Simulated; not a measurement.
Species: the gadolinium ion Gd3+. Configuration: [Kr] 4d10 4f7 5s1 5p6 6p1 (not the ground configuration).

Method: Dirac Kohn-Sham, LDA (Slater exchange, Perdew-Zunger correlation), spin-unpolarised, spherical densities, finite nucleus; open shells fill j = l - 1/2 first; Fermi nuclear charge, rms radius 5.1569 fm; computed with a radial shooting solver on a logarithmic mesh with Libxc functionals.

Energy parts (Ry):
total: -22536.2859
kinetic: 24565.1815
electron-nucleus: -55228.1868
Hartree: 8608.8725
exchange-correlation: -482.1531

Orbitals (lengths in bohr, moments of r in powers of bohr; r(90%) holds 90 % of the orbital's charge):
1s1/2: occ. 2; eigenvalue (Ry) -3677.040; <r^2> 0.0006559; r(90%) 0.0397; small-component weight 5.68e-02
2s1/2: occ. 2; eigenvalue (Ry) -608.9599; <r^2> 0.01023; r(90%) 0.144; small-component weight 1.25e-02
2p1/2: occ. 2; eigenvalue (Ry) -578.6483; <r^2> 0.007422; r(90%) 0.128; small-component weight 1.26e-02
2p3/2: occ. 4; eigenvalue (Ry) -527.5636; <r^2> 0.008656; r(90%) 0.137; small-component weight 1.17e-02
3s1/2: occ. 2; eigenvalue (Ry) -136.8219; <r^2> 0.06831; r(90%) 0.359; small-component weight 3.97e-03
3p1/2: occ. 2; eigenvalue (Ry) -123.6419; <r^2> 0.06358; r(90%) 0.351; small-component weight 3.91e-03
3p3/2: occ. 4; eigenvalue (Ry) -113.1669; <r^2> 0.07067; r(90%) 0.370; small-component weight 3.65e-03
3d3/2: occ. 4; eigenvalue (Ry) -90.30077; <r^2> 0.05638; r(90%) 0.342; small-component weight 3.54e-03
3d5/2: occ. 6; eigenvalue (Ry) -88.01589; <r^2> 0.05836; r(90%) 0.347; small-component weight 3.46e-03
4s1/2: occ. 2; eigenvalue (Ry) -29.45296; <r^2> 0.3458; r(90%) 0.796; small-component weight 1.27e-03
4p1/2: occ. 2; eigenvalue (Ry) -24.32154; <r^2> 0.3636; r(90%) 0.823; small-component weight 1.19e-03
4p3/2: occ. 4; eigenvalue (Ry) -21.97973; <r^2> 0.4027; r(90%) 0.866; small-component weight 1.10e-03
4d3/2: occ. 4; eigenvalue (Ry) -13.50327; <r^2> 0.4611; r(90%) 0.948; small-component weight 9.33e-04
4d5/2: occ. 6; eigenvalue (Ry) -13.07990; <r^2> 0.4764; r(90%) 0.963; small-component weight 9.08e-04
5s1/2: occ. 1; eigenvalue (Ry) -5.99215; <r^2> 1.912; r(90%) 1.87; small-component weight 2.86e-04
5p1/2: occ. 2; eigenvalue (Ry) -4.52131; <r^2> 2.336; r(90%) 2.09; small-component weight 2.36e-04
5p3/2: occ. 4; eigenvalue (Ry) -4.16467; <r^2> 2.603; r(90%) 2.20; small-component weight 2.14e-04
4f5/2: occ. 6; eigenvalue (Ry) -3.07981; <r^2> 0.8712; r(90%) 1.40; small-component weight 5.51e-04
4f7/2: occ. 1; eigenvalue (Ry) -3.02252; <r^2> 0.8922; r(90%) 1.41; small-component weight 5.42e-04
5d3/2: occ. 0; eigenvalue (Ry) -2.18261; <r^2> 4.677; r(90%) 3.02; small-component weight 1.21e-04
5d5/2: occ. 0; eigenvalue (Ry) -2.14383; <r^2> 4.828; r(90%) 3.06; small-component weight 1.17e-04
6s1/2: occ. 0; eigenvalue (Ry) -1.88566; <r^2> 9.967; r(90%) 4.23; small-component weight 6.61e-05
6p1/2: occ. 1; eigenvalue (Ry) -1.50854; <r^2> 12.90; r(90%) 4.82; small-component weight 5.30e-05
6p3/2: occ. 0; eigenvalue (Ry) -1.44135; <r^2> 13.97; r(90%) 5.00; small-component weight 4.99e-05

The highest occupied level is 6p1/2 at -20.525 eV. The configuration is held as typed, so some empty levels lie below it. Summed over all electrons, <r^2> = 44.94 bohr^2, which gives a Langevin (diamagnetic) susceptibility term of -35.6 x 10^-6 cm^3/mol. The electron density at the nucleus is 6.256e+05 e/bohr^3.

Time and hardware: the run behind this took 0.17 s of wall time on one thread (processor not recorded).
